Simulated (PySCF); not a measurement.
# Effect of structural changes

Theory: quadratic response CAM-B3LYP/aug-cc-pVDZ first hyperpolarisability, Taylor convention, gas phase (PySCF). Geometry: PBE0-D3(BJ)/def2-SVP.

Each molecule in one low-energy conformer.

Task: How does the norm of the vector part βᵢ = ⅓ Σⱼ (βᵢⱼⱼ + βⱼᵢⱼ + βⱼⱼᵢ) of the static first hyperpolarisability change along this series?
- C=C(C)/C(C)=C/OC (H replaced by OCH3)
- C=C(C)/C(C)=C/C#N (H replaced by CN)
- C=C(C)/C(C)=C/C (H replaced by CH3)
- C=C(C)/C(C)=C\C=O (H replaced by CHO)
- C=C(C)/C(C)=C/C(F)(F)F (H replaced by CF3)

Result: 
```
              molecule  static β vector norm (au)  static β HRS (au)  S1 (eV)
      C=C(C)/C(C)=C/OC                        502                207     5.02
     C=C(C)/C(C)=C/C#N                         72                 57     5.08
       C=C(C)/C(C)=C/C                        224                 86     5.39
     C=C(C)/C(C)=C\C=O                        105                 53     3.72
C=C(C)/C(C)=C/C(F)(F)F                        156                 62     5.51
```
The norm of the vector part βᵢ = ⅓ Σⱼ (βᵢⱼⱼ + βⱼᵢⱼ + βⱼⱼᵢ) of the static first hyperpolarisability is lowest for C=C(C)/C(C)=C/C#N and highest for C=C(C)/C(C)=C/OC.

Timing: 5 timed runs behind this (inputs of 17 to 20 atoms) needed 30 to 83 s of wall time each (median 66 s), on one thread of various AMD EPYC, Arm Neoverse and Intel Xeon processors. The hosts were shared, so the times are rough.
